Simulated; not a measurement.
A set of 12 reactions (redistribution), with CCSD(T)/CBS values in kJ/mol:

```tsv
reaction	ΔE
`OB1O[SiH2]1` + `S[SiH2][GeH3]` → `[GeH3][B]1O[SiH2]1` + `O[SiH2]S`	32.1
`[GeH3][TeH]` + `C[SiH2]C1[SiH2][SiH2]1` → `[GeH3][CH]1[SiH2][SiH2]1` + `C[SiH2][TeH]`	-26.7
`C[CH2][Al]([CH3])[F]` + `[OH][Al-]1([F])[O]C(C(F)(F)F)=CC(C(F)(F)F)=[O+]1` → `[CH3][Al-]1([F])[O]C(C(F)(F)F)=CC(C(F)(F)F)=[O+]1` + `C[CH2][Al]([OH])[F]`	-9.6
`BO[SiH](O)[SiH3]` + `[NH2][Zn][NH2]` → `BO[SiH](N)[SiH3]` + `[NH2][Zn][OH]`	16.3
`[NH2][W](=[O])(=[S])[Cl]` + `N[SiH2]C[SiH2]N` → `[NH2][W]([NH2])(=[O])=[S]` + `N[SiH2]C[SiH2]Cl`	12.5
`[OH][GeH2][I]` + `[OH][Sn]([OH])([OH])[F]` → `[F][GeH2][I]` + `[OH][Sn]([OH])([OH])[OH]`	1.3
`CB[SiH2]C` + `F[Si](F)(F)[GeH3]` → `C[SiH2][Si](F)(F)F` + `C[BH][GeH3]`	-3.0
`F[Si](F)([SeH])[SeH]` + `O[SiH2][SiH2]F` → `O[SiH2][SiH2][SeH]` + `F[Si](F)(F)[SeH]`	-35.6
`[F][Mg][F]` + `[SiH3][O][Al]([Cl])[Br]` → `[F][Mg][O][SiH3]` + `[F][Al]([Cl])[Br]`	1.2
`[F][GeH2][SH]` + `C[Si](F)(F)C#N` → `N#[C][GeH2][SH]` + `C[Si](F)(F)F`	-85.9
`C[SiH](F)[O][AlH2]` + `C[Si](F)(F)N=C=O` → `C[SiH](F)N=C=O` + `C[Si](F)(F)[O][AlH2]`	-7.7
`CN[SiH](N)N` + `[SiH3][CH](S)[SbH2]` → `CN[SiH](N)S` + `N[CH]([SiH3])[SbH2]`	39.3
```

Calculated with an electronic-structure code (gas phase, PBE0-D4/def2-TZVP geometries, no zero-point term in ΔE). CCSD(T)/CBS adds triple-zeta CCSD(T) − MP2 to the extrapolated MP2 energy (def2 sets, frozen cores). This one scheme is used for every species. DFT in def2-TZVPP. B3LYP here is the variant with VWN-RPA as its local correlation; programs differ in this. Elements past krypton have def2 core potentials. For Br, Ge, I, Mg, Sb, Se, Sn, Te, W outer-core shells are correlated without core-valence functions, which leaves a few kJ/mol of doubt a bond. Scalar relativity is left out up to krypton. One conformer a species, not always the lowest. Close contacts that the SMILES don't draw, and that count in the energies: H···Si 1.62 Å in `C[SiH2]C1[SiH2][SiH2]1`.

Q: Give the mean, mean absolute and largest difference (level minus CCSD(T)/CBS, kJ/mol) for: PBE-D4, r2SCAN-D4, B2PLYP, PBE, PBE0, B3LYP, HF/def2-TZVPP, MP2/def2-TZVPP, CCSD/def2-TZVPP, CCSD(T)/def2-TZVPP, MP2/def2-QZVPP, SCS-MP2/def2-QZVPP, MP2/CBS(def2), CCSD/CBS(def2). (Estimate.)

A: the program gave:
```tsv
level	mean	mean absolute	largest
PBE-D4	2.6	5.9	-15.0
r2SCAN-D4	1.3	3.2	9.4
B2PLYP	1.7	2.5	5.4
PBE	1.8	5.4	-16.6
PBE0	1.2	3.6	13.7
B3LYP	2.0	3.8	9.0
HF/def2-TZVPP	0.2	3.6	-10.3
MP2/def2-TZVPP	1.1	2.6	14.4
CCSD/def2-TZVPP	0.0	1.4	-2.4
CCSD(T)/def2-TZVPP	0.3	1.6	3.6
MP2/def2-QZVPP	1.1	2.4	13.0
SCS-MP2/def2-QZVPP	1.0	2.3	8.8
MP2/CBS(def2)	0.9	2.5	12.0
CCSD/CBS(def2)	-0.3	0.9	-4.1
```

The largest T1 diagnostic in the set is 0.022, for `[NH2][W]([NH2])(=[O])=[S]` (customary mark 0.02).

CCSD(T)/CBS is a level of theory with its own doubt, and the functionals carry their triple-zeta basis error, so these figures describe this set and don't rank the functionals.

Wall times of runs on species here (3 to 20 atoms): PBE-D4/def2-TZVPP single point (48 runs), 0.75 to 8.5 s each on 2 to 11 threads, plus one NVIDIA H100 GPU for 4 of the runs; PBE0-D4/def2-TZVPP single point (48 runs), 0.65 to 8.5 s each on 2 to 11 threads, plus one NVIDIA H100 GPU for 4 of the runs; CCSD(T)/def2-QZVPP single point (3 runs), 15 to 28 s each on 2 threads, plus one NVIDIA H100 GPU for 2 of the runs; MP2/def2-QZVPP single point (43 runs), 3.8 to 52 s each on 2 to 11 threads, plus one NVIDIA H100 GPU for 4 of the runs; PBE0-D4/def2-TZVP vibrational analysis (31 runs), 13 s to 4.8 min each on 2 to 4 threads; CCSD(T)/def2-TZVPP single point (46 runs), 2.9 s to 6.5 min each on 2 to 11 threads, plus one NVIDIA H100 GPU for 6 of the runs. They ran on various AMD EPYC, Arm Neoverse and Intel Xeon processors (where recorded). Some hosts and some GPUs were shared, and the program was a development build.
